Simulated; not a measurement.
One start relaxed at several levels (unnamed code in def2-TZVP with def2 ECPs; the program runs unrestricted): MoN, multiplicity 2.

```xyz
2

Mo    -0.0221    -0.0147    -1.1058
N      0.0221     0.0147     1.1058
```
Charge 0, spin multiplicity 2.

Bonds are judged by distance (1.2 times the sum of covalent radii, 1.32 for bridging hydrogen, 1.5 where pieces are held stiffly; atoms across a flat four-ring of two O, N, S or halogen bridges, and doubly bridged s-block atoms, are not joined).

The multiplicity alone is fixed; the levels may sit in different spatial states. CCSD(T) was run as well and is left out as doubtful (T1 = 0.072).

```tsv
level	first stationary point	lowering from it (kcal/mol)	final structure	point group	Mo–N bonds (Å)	lowest mode (cm⁻¹)	rough cost (core-s, shared machine)
PBE	minimum	0.0	same bonds	C∞v	1.631	1126	80
r2SCAN	minimum	0.0	same bonds	C∞v	1.621	1146	200
B3LYP (VWN5)	minimum	0.0	same bonds	C∞v	1.616	1168	100
PBE0	minimum	0.0	same bonds	C∞v	[?]	[?]	100
```

Question: Estimate the withheld PBE0 entries.

Answer: 
- PBE0, Mo–N bonds (Å): 1.602
- PBE0, lowest mode (cm⁻¹): 1204

Spin–orbit coupling is left out, which matters for heavy atoms.
PBE: At this level the state lies 15.5 kcal/mol above the end found at multiplicity 4.
PBE, r2SCAN: <S²> is 1.76 against 0.75 for a pure state, so the energy is that of a mixture of spin states.
r2SCAN: At this level the state lies 16.8 kcal/mol above the end found at multiplicity 4, a state with doubts of its own.
B3LYP (VWN5): At this level the state lies 13.7 kcal/mol above the end found at multiplicity 4.
B3LYP (VWN5), PBE0: <S²> is 1.75 against 0.75 for a pure state, so the energy is that of a mixture of spin states.
PBE0: At this level the state lies 17.6 kcal/mol above the end found at multiplicity 4.
